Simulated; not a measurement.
Reactions of C$_{2}$H$_{10}$GeSi (`C[CH]([SiH3])[GeH3]`).

Computed with an electronic-structure code on PBE0-D4/def2-TZVP structures; ΔE is electronic, products minus reactants. CCSD(T)/CBS adds triple-zeta CCSD(T) − MP2 to the extrapolated MP2 energy (def2 sets, frozen cores). This one scheme is used for every species. DFT in def2-TZVPP. Elements past krypton have def2 core potentials. For Ge, Te outer-core shells are correlated without core-valence functions, which leaves a few kJ/mol of doubt a bond. Scalar relativity is left out up to krypton. One conformer a species, not always the lowest.

```
                                                                         reaction  CCSD(T)/CBS(def2) (kJ/mol)
   `C[CH]([SiH3])[GeH3]` + `O[Si]1(O)CO1` → `O[Si]1(O[SiH3])CO1` + `C[CH2][GeH3]`                        -103
 `C[CH]([SiH3])[GeH3]` + `F[Si](F)(Cl)Cl` → `F[Si](Cl)(Cl)[GeH3]` + `CC(F)[SiH3]`                         217
       `C[CH]([SiH3])[GeH3]` + `C[SiH](O)O` → `C[SiH](O)O[SiH3]` + `C[CH2][GeH3]`                           ?
                               `C[CH]([SiH3])[GeH3]` + H–F → `CC(F)[SiH3]` + GeH₄                          89
               `C[CH]([SiH3])[GeH3]` + `NB(O)Cl` → `NB(Cl)[O][GeH3]` + `CC[SiH3]`                           ?
`C[CH]([SiH3])[GeH3]` + `C[Si](O)(F)Cl` → `C[Si](O)(F)[SiH3]` + `C[CH](Cl)[GeH3]`                         185
    `C[CH]([SiH3])[GeH3]` + `NC1=C[SiH2]1` → `[GeH3][NH]C1=C[SiH2]1` + `CC[SiH3]`                         -20
            `C[CH]([SiH3])[GeH3]` + `O=C[TeH]` → `O=C[Te][SiH3]` + `C[CH2][GeH3]`                           ?
 `C[CH]([SiH3])[GeH3]` + `C=CN[SiH2]Cl` → `C=CN([SiH3])[SiH2]Cl` + `C[CH2][GeH3]`                         -39
          `C[CH]([SiH3])[GeH3]` + `CN[SiH3]` → `[SiH3]N[SiH3]` + `C[CH](C)[GeH3]`                         -97
```

**Question.** Fill in the missing values. (Estimate.)

**Answer.** The calculation gave: `C[CH]([SiH3])[GeH3]` + `C[SiH](O)O` → `C[SiH](O)O[SiH3]` + `C[CH2][GeH3]`: -104.6 kJ/mol; `C[CH]([SiH3])[GeH3]` + `NB(O)Cl` → `NB(Cl)[O][GeH3]` + `CC[SiH3]`: -25.1 kJ/mol; `C[CH]([SiH3])[GeH3]` + `O=C[TeH]` → `O=C[Te][SiH3]` + `C[CH2][GeH3]`: -61.7 kJ/mol.

Largest T1 diagnostic: 0.016, for `O=C[TeH]`.

Wall-clock times of runs on species here (2 to 14 atoms): PBE0-D4/def2-TZVPP single point (26 runs), 0.15 to 10 s each on 2 to 4 threads, plus one NVIDIA H100 GPU for 4 of the runs; PBE0-D4/def2-TZVP vibrational analysis (20 runs), 1.2 s to 12 min each on 2 to 4 threads, plus one NVIDIA H100 GPU for one of the runs. They ran on various AMD EPYC, Arm Neoverse and Intel Xeon processors (where recorded). Some hosts and some GPUs were shared, so the times are rough. The program was a development build.
